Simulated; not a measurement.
Compare A (`N=C(F)[SiH3]`) with its isomer B (`C=N[SiH2]F`).

Program: an electronic-structure code. Geometries: PBE0-D4/def2-TZVP. ΔE: electronic, gas phase. CCSD(T)/CBS adds triple-zeta CCSD(T) − MP2 to the extrapolated MP2 energy (def2 sets, frozen cores). DFT in def2-TZVPP. Each species was taken in one conformer, which may not be the lowest.

(1) Which isomer does CCSD(T)/CBS put lower? Give the gap. (Estimate.)

(2) Give E(B) − E(A) in kcal/mol with PBE-D4, HF/def2-TZVPP, ωB97M-V, MP2/def2-TZVPP, B2PLYP, CCSD(T)/def2-TZVPP, r2SCAN-D4. (Best estimate.)

(3) Does the order hold for the free energy at 298.15 K (harmonic terms from PBE0-D4)? (Best estimate.)

Largest T1 diagnostic: 0.014.

## Answers

(1) The calculation gave: B, by 54.0 kcal/mol.

(2) The program gave: PBE-D4 -46.0, HF/def2-TZVPP -57.4, ωB97M-V -51.4, MP2/def2-TZVPP -55.4, B2PLYP -53.3, CCSD(T)/def2-TZVPP -52.8, r2SCAN-D4 -50.0. None reverses the order clearly.

(3) The calculation gave: Yes: G(B) − G(A) = -52.3 kcal/mol, for one conformer each.

From r2SCAN to r2SCAN0 (25 % exact exchange), in def2-TZVPP and without D4, E(B) − E(A) moves by −1.9 kcal/mol. In def2-TZVPP, CCSD(T) changes the Hartree–Fock value by +4.6 kcal/mol (the triples alone add +1.1 kcal/mol) and MP2 changes it by +2.1 kcal/mol.

Wall times of runs on species here (8 atoms): PBE-D4/def2-TZVPP single point (2 runs), 1.9 to 2 s each; r2SCAN-D4/def2-TZVPP single point (2 runs), 3.7 s each; PBE0-D4/def2-TZVP relaxation (2 runs), 19 to 21 s each; PBE0-D4/def2-TZVP vibrational analysis (2 runs), 77 to 81 s each. They ran on 2 threads of Arm Neoverse V2. The hosts were shared, and the program was a development build.
